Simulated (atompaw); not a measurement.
# Scattering properties, PAW (atompaw) potential for molybdenum

```json
{"Element": "Mo", "Generator": "atompaw 4.2.0.5", "Type": "PAW", "Functional": "PBE", "Relativity": "scalar-relativistic", "Frozen core": "[Ar] 3d10", "Valence charge": "14", "Reference configuration": "4s2 4p6 4d5 5s1 5p0", "Partial waves": "4s (bound): rc 1.70 bohr; 5s (bound): rc 1.90 bohr; 4p (bound): rc 1.55 bohr; 5p (bound, empty): rc 1.90 bohr; 4d (bound): rc 1.90 bohr; 4d channel at 1.05 Ry: rc 1.90 bohr", "Local potential": "bessel scheme, radius 1.30 bohr", "Core correction": "smooth core density matched at 1.75 bohr", "Augmentation charge": "sinc compensation charge, radius 1.65 bohr; PAW radius 1.90 bohr; waves and projectors: custom rrkj gramschmidtortho"}
```

The phase is arctan(r·u′/u) with u = r·R(r), unwrapped; energies in Ry, scanned from -7 to 5 Ry. A pole is an energy at which the radial function vanishes at the test radius. The pseudo phase is shifted by a multiple of π to meet the all-electron one at the reference energy, and phase errors are pseudo minus all-electron; the curves can meet again beyond the range given. Levels narrower than the energy grid can be missing from the lists of poles.

```csv
channel,radius (bohr),reference energy (Ry),"poles, all-electron","poles, pseudo",unbroken range about the reference energy with phases within 0.05 rad,phase error 1 Ry above the reference energy (rad)
s,1.91,-0.30,-4.21,-4.21,the whole range,+0.000
p,1.91,-0.08,-1.97,-1.97,below 2.8,-0.001
d,1.91,-0.28,1.66,1.66,the whole range,+0.000
```

Phases in the d channel:

```json
{"E (Ry)": "-7.00", "all-electron": "1.363", "pseudo": "1.363"}
{"E (Ry)": "-6.52", "all-electron": "1.354", "pseudo": "1.354"}
{"E (Ry)": "-6.04", "all-electron": "1.344", "pseudo": "1.344"}
{"E (Ry)": "-5.56", "all-electron": "1.333", "pseudo": "1.333"}
{"E (Ry)": "-5.08", "all-electron": "1.319", "pseudo": "1.319"}
{"E (Ry)": "-4.60", "all-electron": "1.303", "pseudo": "1.303"}
{"E (Ry)": "-4.12", "all-electron": "1.283", "pseudo": "1.283"}
{"E (Ry)": "-3.64", "all-electron": "1.258", "pseudo": "1.258"}
{"E (Ry)": "-3.16", "all-electron": "1.226", "pseudo": "1.226"}
{"E (Ry)": "-2.68", "all-electron": "1.181", "pseudo": "1.181"}
{"E (Ry)": "-2.20", "all-electron": "1.114", "pseudo": "1.114"}
{"E (Ry)": "-1.72", "all-electron": "1.002", "pseudo": "1.002"}
{"E (Ry)": "-1.24", "all-electron": "0.784", "pseudo": "0.784"}
{"E (Ry)": "-0.76", "all-electron": "0.267", "pseudo": "0.267"}
{"E (Ry)": "-0.28", "all-electron": "-0.625", "pseudo": "-0.625"}
{"E (Ry)": "0.20", "all-electron": "-1.152", "pseudo": "-1.152"}
{"E (Ry)": "0.68", "all-electron": "-1.376", "pseudo": "-1.376"}
{"E (Ry)": "1.16", "all-electron": "-1.494", "pseudo": "-1.494"}
{"E (Ry)": "1.64", "all-electron": "-1.568", "pseudo": "-1.568"}
{"E (Ry)": "2.12", "all-electron": "-1.623", "pseudo": "-1.623"}
{"E (Ry)": "2.60", "all-electron": "-1.669", "pseudo": "-1.669"}
{"E (Ry)": "3.08", "all-electron": "-1.711", "pseudo": "-1.711"}
{"E (Ry)": "3.56", "all-electron": "-1.753", "pseudo": "-1.754"}
{"E (Ry)": "4.04", "all-electron": "-1.799", "pseudo": "-1.801"}
{"E (Ry)": "4.52", "all-electron": "-1.854", "pseudo": "-1.857"}
{"E (Ry)": "5.00", "all-electron": "-1.924", "pseudo": "-1.932"}
```

The atompaw run behind this needed 4.2 s of wall time on one thread (processor not recorded).
